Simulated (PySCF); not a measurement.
C4H4Cl2, SMILES ClC1CCC=1Cl. Atoms are numbered in the order given.

```xyz
10

Cl    -1.8672     0.0000     0.9726
C     -0.6722     0.0000    -0.2566
C      0.6722     0.0000    -0.2566
Cl     1.8672     0.0000     0.9726
C      0.7859     0.0000    -1.7655
C     -0.7859     0.0000    -1.7655
H      1.2475     0.9002    -2.2011
H      1.2475    -0.9002    -2.2011
H     -1.2475    -0.9002    -2.2011
H     -1.2475     0.9002    -2.2011
```
Charge 0, spin multiplicity 1.

Geometry: B3LYP-D3(BJ)/def2-SVP.

Vertical ionisation energy (IE) and electron affinity (EA) in eV. Rows of orbital energies are one-electron estimates. Where ΔSCF, EOM or ADC give a negative EA the extra electron is unbound and the value depends on the basis.

| level | IE | EA |
|---|---|---|
| −ε(HOMO), −ε(LUMO), HF/def2-TZVP (PySCF) | 9.44 | -3.76 |
| −ε(HOMO), −ε(LUMO), PBE/def2-TZVP (PySCF) | 5.82 | 1.09 |
